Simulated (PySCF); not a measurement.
A species of formula C9H18 has this rotational fingerprint, computed with PBE0-D3(BJ)/def2-SVP geometry optimisation, gas phase in PySCF:

| Quantity | Value |
| --- | --- |
| Rotational constants | A = 4268, B = 558.8, C = 539.1 MHz |
| Dipole components | \|μa\| = 0.11 D, \|μb\| = 0.15 D, \|μc\| = 0.00 D |
| Inertial defect | -85.43 u·Å² |
| κ | -0.99 |

Question: Which candidate fits, each taken in the one conformer that was computed?
A. `[CH3:1][CH:2]1[CH2:3][CH2:4][CH2:5][CH2:6][CH2:7][CH2:8][CH2:9]1` with C1–C2–C3–C4 -62°, C2–C3–C4–C5 -64°, C3–C4–C5–C6 -46°, C4–C5–C6–C7 100°
B. `[CH3:1][CH2:2][CH2:3][CH2:4][CH2:5][C:6]1([CH3:7])[CH2:8][CH2:9]1` with C1–C2–C3–C4 180°, C2–C3–C4–C5 180°, C3–C4–C5–C6 177°, C4–C5–C6–C7 64°
C. `[CH3:1][C:2]([CH3:3])([CH3:4])[CH:5]1[CH2:6][CH2:7][CH2:8][CH2:9]1` with C2–C5–C6–C7 -169°, C5–C6–C7–C8 25°, C6–C7–C8–C9 0°, C7–C8–C9–C5 -25°
D. `[CH3:1][CH2:2][CH2:3][CH:4]1[CH2:5][CH2:6][CH2:7][CH2:8][CH2:9]1` with C1–C2–C3–C4 175°, C2–C3–C4–C5 -172°, C3–C4–C5–C6 180°, C4–C5–C6–C7 55°, C5–C6–C7–C8 -55°, C6–C7–C8–C9 55°

Answer: B. It is CCCCCC1(C)CC1, a near-prolate asymmetric top, point group C1. The candidates at the same level (rigid rotor, commonest isotopes):

```
         SMILES  A (MHz)  B (MHz)  C (MHz)  μa (D)  μb (D)  μc (D)  Δ (u·Å²)  point group                        rotor
    CCCC1CCCCC1     3745    772.0    677.7    0.02    0.05    0.05    -43.81           C1  near-prolate asymmetric top
CC(C)(C)C1CCCC1     2722     1101    980.0    0.00    0.00    0.01   -128.82           Cs               asymmetric top
  CCCCCC1(C)CC1     4268    558.8    539.1    0.11    0.15    0.00    -85.43           C1  near-prolate asymmetric top
    CC1CCCCCCC1     2110     1407     1011    0.05    0.04    0.06    -98.79           C1               asymmetric top
```

`CC1CCCCCCC1` has B 152 % too high; `CC(C)(C)C1CCCC1` has B 97 % too high; `CCCC1CCCCC1` has B 38 % too high. No structure here is proved a minimum.

Timing: 4 timed runs behind this (PBE0-D3(BJ)/def2-SVP geometry optimisation; inputs of 27 atoms) took 1.8 to 4.4 min of wall time each, on one thread of AMD EPYC 7B13 (where recorded). Some hosts were shared with other jobs.
